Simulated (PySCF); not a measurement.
Several molecules and their computed UV-vis stick spectra, shuffled. Theory: TDDFT wB97X-D/def2-SVPD, vertical, gas phase, core orbitals frozen in the response (PySCF). Geometries: GFN2-xTB; one conformer of each isolated species. Triplets are in the Tamm–Dancoff approximation. Ions are computed without counter-ions or solvent.

A. `C=N/C(=C\C(=O)[S-])OC`
B. `C=CPCCOC`
C. `C[C@@H]1CCC[P@@H]1=O`
D. `CSCP(C)[SiH3]`
E. `C[C@@H]1CC[P@@]1(C)=O`

Lowest singlet levels (six at most, fewer where fewer were computed) with oscillator strengths:

1. 230 nm (f 0.002); 214 nm (f 0.007); 205 nm (f 0.053); 201 nm (f 0.099); 191 nm (f 0.000); 188 nm (f 0.014); T1 5.00 eV
2. 212 nm (f 0.221); 192 nm (f 0.073); 187 nm (f 0.019); 172 nm (f 0.054); 170 nm (f 0.049); 170 nm (f 0.096); T1 4.22 eV
3. 166 nm (f 0.035); 164 nm (f 0.022); 164 nm (f 0.016); 159 nm (f 0.007); 158 nm (f 0.015); 154 nm (f 0.053); T1 7.16 eV
4. 505 nm (f 0.051); 367 nm (f 0.024); 356 nm (f 0.027); 301 nm (f 0.004); 289 nm (f 0.010); 274 nm (f 0.106); T1 1.40 eV
5. 175 nm (f 0.007); 172 nm (f 0.003); 166 nm (f 0.002); 159 nm (f 0.042); 155 nm (f 0.030); 153 nm (f 0.032); T1 6.81 eV

Question: Which spectrum belongs to which structure?

Answer: 1 = D, 2 = B, 3 = E, 4 = A, 5 = C.
- A: S1 at 2.45 eV, HOMO→LUMO (84%); Löwdin shares by element: HOMO sulfur 54%, carbon 12% or more, nitrogen 12%, oxygen 7% or more; LUMO carbon 30% or more, nitrogen 22%, sulfur 18% (atoms not listed hold the other 30%); HOMO -2.22 and LUMO 4.32 eV.
- B: S1 at 5.84 eV, HOMO→LUMO (94%); Löwdin shares by element: HOMO phosphorus 47%, carbon 37% or more (atoms not listed hold the other 16%); LUMO carbon 64% or more, phosphorus 11%, hydrogen 6% or more (atoms not listed hold the other 19%); HOMO -8.14 and LUMO 1.88 eV.
- C: S1 at 7.07 eV, HOMO→LUMO+1 (70%), HOMO→LUMO+3 (9%); Löwdin shares by element: HOMO oxygen 50%, carbon 23% or more, phosphorus 14%; LUMO carbon 21% or more, hydrogen 19% or more (atoms not listed hold the other 60%); HOMO -9.39 and LUMO 2.10 eV.
- D: S1 at 5.38 eV, HOMO→LUMO (42%), HOMO→LUMO+3 (20%), HOMO→LUMO+2 (11%); Löwdin shares by element: HOMO sulfur 52%, carbon 18% or more, phosphorus 17%; LUMO silicon 20%, phosphorus 20%, sulfur 18%, carbon 8% or more (atoms not listed hold the other 35%); HOMO -8.09 and LUMO 1.80 eV.
- E: S1 at 7.47 eV, HOMO→LUMO+1 (26%), HOMO→LUMO+2 (24%), HOMO→LUMO (19%); Löwdin shares by element: HOMO oxygen 46%, carbon 22% or more, phosphorus 15% (atoms not listed hold the other 17%); LUMO carbon 36% or more, hydrogen 9% or more (atoms not listed hold the other 55%); HOMO -9.26 and LUMO 2.11 eV.

Cost: 5 timed runs behind this (TDDFT wB97X-D/def2-SVPD; inputs of 15 to 18 atoms) needed 44 s to 2.2 min of wall time each (median 69 s), on one thread of Arm Neoverse V1 or Intel Xeon Platinum 8259CL (where recorded). Some hosts were shared with other jobs, which can slow a run.
